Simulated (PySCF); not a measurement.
Dipole moment (D) of eight silicon and germanium compounds: PBE beside B3LYP, computed with PySCF for isolated molecules in the bases named; differences from unrounded values. The eight are the first of their class met in an unordered collection, after screening for sound electronic states; none was chosen by its value, except that the dipole had to exceed 0.05 D. Each molecule has one DFT geometry for both levels.

| molecule | basis | B3LYP | PBE | difference |
|---|---|---|---|---|
| CH3Cl2NSi2, SMILES Cl[Si]1(Cl)C=N[SiH2]1 | def2-TZVP | 0.60 | 0.58 | -0.02 |
| C₄H₁₀OSi, SMILES C/C=C/OC[SiH3] | def2-TZVP | 1.32 | 1.25 | -0.06 |
| C₂H₁₄Si₄, SMILES [SiH2]([SiH2]C[SiH3])C[SiH3] | def2-TZVP | 1.30 | 1.33 | 0.03 |
| Si(Cl)2(F)(GeH3) (Cl₂FGeH₃Si), SMILES F[Si]([GeH3])(Cl)Cl | def2-TZVP | 1.81 | 1.72 | -0.09 |
| Si(H)(Me)(SH)2 (CH₆S₂Si), SMILES C[SiH](S)S | def2-TZVP | 1.58 | 1.53 | -0.05 |
| C₃H₁₃NSi₂, SMILES C[SiH2]N[C@H](C)[SiH3] | def2-TZVP | 1.63 | 1.71 | 0.08 |
| Ge(H)2(Cl)(Et) (C2H7ClGe), SMILES C[CH2][GeH2][Cl] | def2-TZVP | 2.49 | 2.42 | -0.07 |
| C₃H₁₁ClSi₂, SMILES C[SiH2][Si@H](CC)Cl | def2-TZVP | 1.53 | 1.43 | -0.10 |

PBE lies below B3LYP in 6 and above it in 2 of the eight; the mean signed difference is -0.04 and the largest -0.10 D.
